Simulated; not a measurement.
A set of 12 reactions (group exchange), with CCSD(T)/CBS values in kJ/mol:

```tsv
reaction	ΔE
`NC1=CC1` + `C=C` → `C=CC1=CC1` + NH₃	-44.6
`F[SiH2]OC[SiH3]` + `O=CO` → `O[SiH2]F` + `O=COC[SiH3]`	-13.1
`[OH][Al]([Cl])[O][SiH3]` + `N=C=[CH][GaH2]` → `[SiH3][O][Al]([Cl])[GaH2]` + `N=C=CO`	259.3
`[SiH3][CH2][GaH][SH]` + `C[SiH2]Cl` → `[SiH3]CC[SiH2]Cl` + `[SH][GaH2]`	71.9
`OB1CC1` + `[AlH2][O]C=S` → `[AlH2][O]B1CC1` + `OC=S`	-5.9
`CNB(C)N` + `C#CSC` → `CBNC` + `C#CSCN`	137.4
`CSC(F)(F)F` + `C/N=C/S` → `C/N=C(\C)S` + `FC(F)(F)S`	-12.3
`B[Si](O)(F)F` + `CCl` → `O[Si](F)(F)CCl` + BH₃	-18.8
`CB(O)[SiH3]` + `[SiH3][SiH3]` → `CB(O)[SiH2][SiH3]` + SiH₄	-7.2
`[AlH2][BH][Al]([Cl])[Br]` + `CCF` → `F[BH][AlH2]` + `C[CH2][Al]([Cl])[Br]`	-199.5
`[AlH2]/[CH]=C/B[SiH3]` + `[SiH3]Cl` → `[SiH3]B[SiH2]Cl` + `C=[CH][AlH2]`	31.3
`C[CH2][GeH2][SiH3]` + CH₃OH → `O[CH2][GeH2][SiH3]` + `CC`	9.1
```

Program: an electronic-structure code. Geometries: PBE0-D4/def2-TZVP. ΔE: electronic, gas phase. CCSD(T)/CBS is the MP2 limit (def2-TZVPP, def2-QZVPP) plus CCSD(T) − MP2 in def2-TZVPP, frozen cores. This one scheme is used for every species. Double bonds are as drawn, so ΔE can hold a change between cis and trans. Functionals use def2-TZVPP. B3LYP here is the variant with VWN-RPA as its local correlation; programs differ in this. For Br, Ga, Ge outer-core shells are correlated without core-valence functions, which leaves a few kJ/mol of doubt a bond. Scalar relativity is left out up to krypton. Each species was taken in one conformer, which may not be the lowest.

Question: Give the mean, mean absolute and largest difference (level minus CCSD(T)/CBS, kJ/mol) for: PBE-D4, r2SCAN-D4, ωB97X-V, B2PLYP, PBE, r2SCAN, PBE0, B3LYP, HF/def2-TZVPP, CCSD/def2-TZVPP, CCSD(T)/def2-TZVPP, MP2/def2-QZVPP, SCS-MP2/def2-QZVPP, HF/CBS(def2). (Best estimate.)

Answer: the program gave:
| level | mean | mean absolute | largest |
| --- | --- | --- | --- |
| PBE-D4 | -2.3 | 7.7 | -30.7 |
| r2SCAN-D4 | -0.2 | 2.4 | 6.1 |
| ωB97X-V | -0.3 | 4.5 | 12.6 |
| B2PLYP | 1.0 | 2.6 | 6.4 |
| PBE | -1.3 | 8.8 | -31.9 |
| r2SCAN | 0.1 | 2.6 | 6.6 |
| PBE0 | -0.2 | 6.5 | -22.2 |
| B3LYP | 0.9 | 5.9 | -13.2 |
| HF/def2-TZVPP | 3.8 | 5.6 | 14.1 |
| CCSD/def2-TZVPP | 0.4 | 1.8 | 4.5 |
| CCSD(T)/def2-TZVPP | -0.4 | 1.5 | -2.6 |
| MP2/def2-QZVPP | 0.9 | 5.7 | 24.6 |
| SCS-MP2/def2-QZVPP | 0.9 | 2.9 | 13.8 |
| HF/CBS(def2) | 3.9 | 5.9 | 13.8 |

The largest T1 diagnostic in the set is 0.018, for `[AlH2][O]C=S` (customary mark 0.02).

CCSD(T)/CBS is a level of theory with its own doubt, and the functionals carry their triple-zeta basis error, so these figures describe this set and don't rank the functionals.

Wall-clock times of runs on species here (4 to 14 atoms): PBE-D4/def2-TZVPP single point (48 runs), 0.6 to 6.5 s each on 2 to 4 threads, plus one NVIDIA H100 GPU for 2 of the runs; wB97X-V/def2-TZVPP single point (48 runs), 1.3 to 18 s each on 2 to 4 threads, plus one NVIDIA H100 GPU for 2 of the runs; MP2/def2-QZVPP single point (38 runs), 4.3 to 55 s each on 2 to 4 threads, plus one NVIDIA H100 GPU for 2 of the runs; PBE0-D4/def2-TZVP vibrational analysis (37 runs), 3.5 s to 5.9 min each on 2 to 4 threads. They ran on various AMD EPYC, Arm Neoverse and Intel Xeon processors (where recorded). Some hosts and some GPUs were shared, and the program was a development build.
